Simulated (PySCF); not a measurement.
Molecule: `C1CC1CC1CC1`, C7H12.

Cartesian coordinates in Å; atom numbers follow the order of the lines, from 1:
```xyz
19

C    -2.572    0.461    0.009
C    -2.121   -0.721   -0.795
C    -1.160    0.387   -0.486
C    -0.024    0.152    0.485
C     1.172   -0.457   -0.212
C     2.548   -0.275    0.353
C     2.157    0.428   -0.912
H    -2.747    0.318    1.064
H    -3.245    1.170   -0.449
H    -2.486   -0.825   -1.805
H    -1.994   -1.662   -0.282
H    -0.892    1.042   -1.306
H     0.267    1.103    0.940
H    -0.360   -0.512    1.285
H     0.955   -1.410   -0.680
H     3.247   -1.095    0.292
H     2.654    0.318    1.249
H     2.001    1.496   -0.869
H     2.588    0.092   -1.843
```

Frames of a GFN2-xTB Langevin trajectory at 300 K; GIAO PBE0/pcSseg-1 shieldings in PySCF 2.14.0 with density-fitted response routines, gas phase, non-relativistic; equivalent atoms averaged within each frame.

Chemical shifts δ = σref − σ; 13C (σ = 186.93 ppm) and 1H (σ = 31.72 ppm) vs TMS, all at this level. The references are static minima.

Problem. How do the shifts (ppm) fluctuate along the trajectory?

Solution. 
| time (fs) | C4 | C3/C5 | C1/C2/C6/C7 | H13/H14 | H9/H10/H16/H19 | H12/H15 | H8/H11/H17/H18 |
| --- | --- | --- | --- | --- | --- | --- | --- |
| 250 | 46.4 | 17.8 | 6.2 | 1.62 | 0.95 | 0.55 | -0.46 |
| 425 | 41.0 | 18.1 | 8.0 | 1.07 | 0.86 | 1.06 | -0.25 |
| 625 | 54.2 | 13.4 | 13.1 | 1.20 | 1.57 | 0.65 | 0.37 |
| 800 | 45.0 | 15.7 | 5.7 | 0.51 | 0.78 | 1.13 | 0.01 |
| 1000 | 52.5 | 16.9 | 8.2 | 1.90 | 0.91 | 1.28 | -0.32 |
| mean of frames | 47.8 | 16.4 | 8.2 | 1.26 | 1.01 | 0.93 | -0.13 |
| standard deviation | 5.4 | 1.9 | 2.9 | 0.53 | 0.32 | 0.32 | 0.33 |

5 frames give an uncertainty of the mean of about the standard deviation over 2.2 at best, since frames this close in time may not be independent; classical motion lacks zero-point vibration, and the reference would need the same averaging.

Timing: 4 timed runs behind this (PBE0/pcSseg-1 NMR shielding; inputs of 19 atoms) took 33 to 43 s of wall time each, on one thread of Arm Neoverse N1. The hosts were shared with other jobs, which can slow a run.
